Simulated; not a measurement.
Isolated molecules relaxed with PBE0-D4/def2-TZVP; ΔE leaves out vibrations. CCSD(T)/CBS is the MP2 limit (def2-TZVPP, def2-QZVPP) plus CCSD(T) − MP2 in def2-TZVPP, frozen cores. DFT in def2-TZVPP. B3LYP here is the variant with VWN-RPA as its local correlation; programs differ in this. def2 core potentials past Kr. For Hf, I outer-core shells are correlated without core-valence functions, which leaves a few kJ/mol of doubt a bond. Each species was taken in one conformer, which may not be the lowest.

Consider the redistribution: `O=C=[N][Hf]([OH])([OH])[F]` + `C[N](C)[Hf]([F])([Cl])[I]` → `[OH][Hf]([OH])([F])[I]` + `C[N](C)[Hf]([F])([Cl])[N]=C=O`.

`O=C=[N][Hf]([OH])([OH])[F]`:

```xyz
9

O     2.295   -1.213   -2.745
C     1.503   -0.859   -1.966
N     0.688   -0.496   -1.165
Hf   -0.655    0.139    0.249
O    -0.512   -0.970    1.794
O    -0.318    1.972    0.657
F    -2.424   -0.018   -0.460
H    -0.428   -1.400    2.638
H    -0.148    2.844    0.997
```

`C[N](C)[Hf]([F])([Cl])[I]`:

Z-matrix (Å, degrees):
```
Hf
F 1 1.894
N 1 1.985 2 105.9
Cl 1 2.354 2 112.8 3 -117.6
C 1 2.928 2 132.1 3 -2.6
C 1 3.116 2 85.2 3 1.9
I 1 2.732 2 112.1 3 115.9
H 5 1.097 1 73.7 2 -173.7
H 5 1.097 1 124.9 2 -73.7
H 5 1.097 1 123.9 2 86.4
H 6 1.097 1 123.3 2 -102.1
H 6 1.092 1 81.5 2 4.0
H 6 1.097 1 122.2 2 110.1
```

`[OH][Hf]([OH])([F])[I]`:

Z-matrix (Å, degrees):
```
Hf
O 1 1.900
F 1 1.905 2 108.3
O 1 1.900 2 111.4 3 119.1
I 1 2.744 2 109.5 3 -119.7
H 2 0.952 1 171.1 3 -117.7
H 4 0.951 1 171.1 2 -1.1
```

`C[N](C)[Hf]([F])([Cl])[N]=C=O`:

Cartesian coordinates in Å:
```
C 0.771 1.425 1.371
N -0.005 0.612 0.466
C -1.147 -0.022 1.090
Hf 0.250 0.260 -1.481
F 1.845 1.159 -1.994
Cl -1.661 1.058 -2.616
N 0.381 -1.764 -1.708
C 0.464 -2.957 -1.821
O 0.545 -4.114 -1.932
H 1.163 0.827 2.204
H 0.163 2.233 1.799
H 1.619 1.879 0.854
H -0.838 -0.695 1.900
H -1.841 0.721 1.501
H -1.711 -0.623 0.366
```

**Question.** Is it downhill or uphill in electronic energy at CCSD(T)/CBS, and by how much? (Best estimate.)

**Answer.** Computed: Uphill: ΔE = +0.9 kcal/mol.

**Question.** What do these levels give: B3LYP-D4, ωB97X-V, B2PLYP, PBE, HF/def2-TZVPP, MP2/def2-TZVPP, SCS-MP2/def2-TZVPP, CCSD/def2-TZVPP, CCSD(T)/def2-TZVPP, SCS-MP2/def2-QZVPP, HF/CBS(def2), MP2/CBS(def2)? (Estimate.)

**Answer.** The calculation gave: B3LYP-D4 0.4, ωB97X-V 0.2, B2PLYP 0.4, PBE 0.1, HF/def2-TZVPP -0.6, MP2/def2-TZVPP 1.3, SCS-MP2/def2-TZVPP 0.9, CCSD/def2-TZVPP 0.5, CCSD(T)/def2-TZVPP 0.7, SCS-MP2/def2-QZVPP 1.1, HF/CBS(def2) -0.6, MP2/CBS(def2) 1.5 kcal/mol.

Largest T1 diagnostic among the species: 0.017.

In def2-TZVPP, CCSD(T) changes the Hartree–Fock value by +1.3 kcal/mol (the triples alone add +0.2 kcal/mol) and MP2 changes it by +1.9 kcal/mol.

Wall-clock times of runs on species here (7 to 15 atoms): PBE0-D4/def2-TZVPP single point (4 runs), 1.6 to 8 s each on 2 to 4 threads, plus one NVIDIA H100 GPU for 2 of the runs; wB97X-V/def2-TZVPP single point (4 runs), 4 to 23 s each on 2 to 4 threads, plus one NVIDIA H100 GPU for 2 of the runs; CCSD(T)/def2-TZVPP single point (4 runs), 5.5 to 80 s each on 2 to 4 threads, plus one NVIDIA H100 GPU for 3 of the runs; PBE0-D4/def2-TZVP vibrational analysis (3 runs), 60 s to 4.3 min each on 2 to 4 threads, plus one NVIDIA H100 GPU for 2 of the runs. They ran on AMD EPYC 7R13 or Intel Xeon 6975P-C (where recorded). Some hosts and some GPUs were shared, so the times are rough. The program was a development build.
